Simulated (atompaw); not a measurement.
# As: PAW (atompaw) pseudisation with PBEsol, scalar-relativistic reference atom.

Input for atompaw 4.2.0.5:

```
As 33
GGA-PBESOL scalarrelativistic loggrid 1500 logderivrange -3 5 201
4 4 3 0 0 0
4 1 2.5
0 0 0
c
c
c
v
c
c
v
c
2
2.05 1.60 1.85 1.65
y
-0.7
n
y
3.85
n
y
0.35
y
2.35
n
custom rrkj gramschmidtortho sinc
3 0.5 vpsmatchnc
2.05
2.05
2.05
1.70
2.05
2.05
PWSCFOUT
UPFDX 0.0125d0 UPFXMIN -7.d0 UPFZMESH 33.d0
END
```

Command:

```bash
atompaw < As.input > As.log
```

Output (summary file):

```
Completed calculations for As (AE)

 Exchange-correlation type: GGA, Perdew-Burke-Ernzerhof modified (PBEsol)

 Radial integration grid is logarithmic
 r0 =   2.5579037E-04 h =   8.4410822E-03   n =      1500 rmax =   8.0000000E+01

 Scalar relativistic calculation

 AEatom converged in  30 iterations
   nz     =  33.00
   delta  =       1.345292447749E-16

 All Electron Orbital energies:
  n  l      occupancy      energy
  1  0      2.0000000E+00 -8.6101655E+02
  2  0      2.0000000E+00 -1.0952811E+02
  3  0      2.0000000E+00 -1.4298472E+01
  4  0      2.0000000E+00 -1.3787107E+00
  2  1      6.0000000E+00 -9.6110096E+01
  3  1      6.0000000E+00 -1.0150249E+01
  4  1      2.5000000E+00 -6.6893718E-01
  3  2      1.0000000E+01 -3.3272873E+00

 Total energy
   Total                    :    -4518.15181835516614

 ---
 Completed calculations for As (SC)

 Exchange-correlation type: GGA, Perdew-Burke-Ernzerhof modified (PBEsol)

 Radial integration grid is logarithmic
 r0 =   2.5579037E-04 h =   8.4410822E-03   n =      1500 rmax =   8.0000000E+01

 Scalar relativistic calculation

 SCatom converged in   4 iterations
   nz     =  33.00
   delta  =       1.775702312715E-17

 Valence Electron Orbital energies:
  n  l      occupancy      energy
   4  0      2.0000000E+00 -1.3787107E+00
   4  1      2.5000000E+00 -6.6893718E-01

 Total energy
   Total                    :    -4518.15181835603380
   Valence                  :     -172.13381291333332

 PAW parameters:
       lmax =            2
         rc =    2.0513035864647011
        irc =         1066
   rc_shape =    1.6058440698246936
    rc_vloc =    1.8536732446462088
    rc_core =    1.6609988455633384
   Vloc: VPS match (norm-conservation) with l= 3;e=   5.0000E-01
   Projector type: RRKJ pseudization + Gram-Schmidt ortho.
   Sinc^2 compensation charge shape zeroed at   1.6058E+00

 Number of basis functions     6
 No.   n  nodes  l      Energy         Cp coeff         Occ
  1    4    3    0   -0.1378711E+01  0.1000000E+01  0.2000000E+01
  2  999    4    0   -0.7000000E+00  0.1181217E-02  0.0000000E+00
  3    4    2    1   -0.6689372E+00  0.1000000E+01  0.2500000E+01
  4  999    3    1    0.3850000E+01  0.1012169E+00  0.0000000E+00
  5  999    1    2    0.3500000E+00  0.1000000E+01  0.0000000E+00
  6  999    2    2    0.2350000E+01  0.4506383E-01  0.0000000E+00

 Eigenvalues of overlap operator (in the basis of projectors):
    1        2.06222273E-02
    2        5.91187497E-02
    3        5.88751090E-01
    4        1.00349148E+00
    5        5.38504771E+00
    6        1.28928711E+01

 Orbital leakage outside PAW augmentation regions
   orb  is_core?  %out_of_sphere
   1 0    T          -0.00
   2 0    T           0.00
   3 0    T           0.00
   4 0    F          36.63
   2 1    T           0.00
   3 1    T           0.02
   4 1    F          59.77
   3 2    T           0.45

 Summary of PAW energies
   Total valence energy     :   -172.13382827995065
   Smooth energy            :     12.27946511893726
   One center               :   -184.41329339888790
   Smooth kinetic           :      4.65919459302582
   Vloc energy              :     -3.55270480638589
   Smooth exch-corr         :     -5.72435080781179
   One-center xc            :   -157.99206851398236
```

Note: ghost state, extra bound levels that the all-electron valence spectrum of the same l lacks: s at -41.2 eV. A true bound ghost makes a file unfit for plane-wave use.

The run took about 3.2 s on one core of a shared server CPU.
